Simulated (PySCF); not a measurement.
C5H4BF, SMILES C#C[C@@H]1C=CB1F. Atoms are numbered in the order given.

```xyz
11

C      2.3311    -1.3228    -0.5293
C      1.2678    -1.0037    -0.0409
C     -0.0117    -0.5980     0.5157
C     -1.2606    -0.8216    -0.3595
C     -1.7710     0.4322    -0.4533
B     -0.5172     0.9275     0.2925
F      0.0416     2.0930     0.5473
H      3.2750    -1.6044    -0.9557
H     -0.1369    -0.9884     1.5416
H     -1.5884    -1.7710    -0.8038
H     -2.6716     0.7733    -0.9657
```

The structure is a stationary point at B3LYP-D3(BJ)/def2-SVP. The structure was generated by enumeration; whether it is a known compound was not checked.

Method: B3LYP/def2-TZVP in PySCF.

Atomic charges (e):

| atom | IAO | Löwdin | Mulliken | meta-Löwdin |
|---|---|---|---|---|
| C1 | -0.26 | -0.11 | -0.13 | -0.23 |
| C2 | -0.03 | -0.08 | -0.09 | -0.04 |
| C3 | -0.30 | -0.14 | -0.25 | -0.22 |
| C4 | -0.03 | 0.01 | -0.04 | 0.00 |
| C5 | -0.32 | -0.03 | -0.23 | -0.25 |
| B6 | 0.55 | -0.59 | 0.44 | 0.45 |
| F7 | -0.29 | 0.35 | -0.25 | -0.27 |
| H8 | 0.20 | 0.13 | 0.18 | 0.17 |
| H9 | 0.16 | 0.18 | 0.11 | 0.13 |
| H10 | 0.15 | 0.13 | 0.13 | 0.12 |
| H11 | 0.16 | 0.14 | 0.12 | 0.13 |

Computed Mayer and Wiberg (Löwdin basis) orders of the bonds:
```csv
bond,Mayer,Wiberg
C1–C2,2.83,2.93
C2–C3,1.16,1.26
C3–C4,0.93,1.06
C4–C5,1.76,1.84
C3–B6,0.85,1.01
C5–B6,1.12,1.25
B6–F7,1.20,2.11
C1–H8,0.93,0.92
C3–H9,0.95,0.76
C4–H10,0.93,0.86
C5–H11,0.96,0.85
```
